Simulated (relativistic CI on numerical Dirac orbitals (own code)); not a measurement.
## Th¹¹⁺: sensitivity of the levels to the model

Base calculation: Dirac-Coulomb-Breit CI, KLI orbitals optimised for each configuration, model QED, unscaled Slater integrals.

CI space (outside the closed core [Kr] 4d10 4f14 5s2): 5p6 5d10 6s, 5p6 5d10 6p, 5p6 5d10 6d, 5p6 5d10 5f, 5p6 5d9 6s2, 5p6 5d9 6s 5f, 5p6 5d10 6f, 5p6 5d10 6g, 5p6 5d10 7s, 5p6 5d9 6s 6p, 5p6 5d10 7p, 5p6 5d9 6s 5g, 5p6 5d10 5g, 5p6 5d10 7d, 5p6 5d10 8s, 5p6 5d9 6s 6d, 5p5 5d10 6s 5f, 5p6 5d10 8p, 5p6 5d10 9s, 5p6 5d9 6s 7s. Double excitations out of closed p, d and f shells are left out; levels of such configurations are missing from the list, as are those of other unlisted configurations, and high levels can miss mixing partners.

Variants: (1) non-relativistic limit. Shifts of the energy above 5p6 5d10 6s 2S_1/2, in cm⁻¹, for the lowest level and the first level of each name with at least 55 % of one term (blank where a level changes its place among those of its configuration and J or its character, or is not in the variant):

| Level | Base | Δ(1) |
| --- | --- | --- |
| 5p6 5d10 6s 2S_1/2 | 0 | 0 |
| 5p6 5d10 6p 2P°_1/2 | 158962 | -26968 |
| 5p6 5d10 6p 2P°_3/2 | 254488 | -122494 |
| 5p6 5d10 5f 2F°_5/2 | 295238 | -168604 |
| 5p6 5d10 5f 2F°_7/2 | 301079 | -174446 |
| 5p6 5d9 6s2 2D_5/2 | 479357 | +194118 |
| 5p6 5d10 6d 2D_3/2 | 493394 | -130514 |
| 5p6 5d10 6d 2D_5/2 | 510059 | -147180 |
| 5p6 5d9 6s2 2D_3/2 | 537574 | +135901 |
| 5p6 5d10 7s 2S_1/2 | 625330 | -80754 |
| 5p6 5d9 6s 6p 4F°_3/2 | 670304 | +110296 |
| 5p6 5d9 6s 6p 4D°_1/2 | 690574 |  |
| 5p6 5d10 7p 2P°_1/2 | 696811 | -89538 |
| 5p6 5d9 6s 6p 4F°_9/2 | 708319 | +72281 |

At this charge transitions that keep the count of f electrons are usually good to a few per cent. Levels and lines within the n = 5 or 6 shells can be off by up to 10 % or somewhat more, and those that change n by about 2 %, since core polarisation is missing. Levels that differ in their count of f electrons can be misplaced by several ten thousand cm⁻¹, since the correlation energy of f electrons is missing or only estimated; rates across such gaps can be off by orders of magnitude.

Ionisation energy from one configuration of each of the two ions, the ground ones as tabulated or assumed: base 181.528 eV. The NIST ASD value (theoretical) is 181 ± 2.5 eV.

LS names give the leading component of a level, which can be under half, so a name can repeat, a term be missing and a line seem to break the LS rules.

Of two timed runs behind this, the shorter needed 1.1 s of wall time and the longer 1.5 s, on one thread of Intel Xeon 6975P-C (Granite Rapids). The hosts were shared with other jobs, which can slow a run.
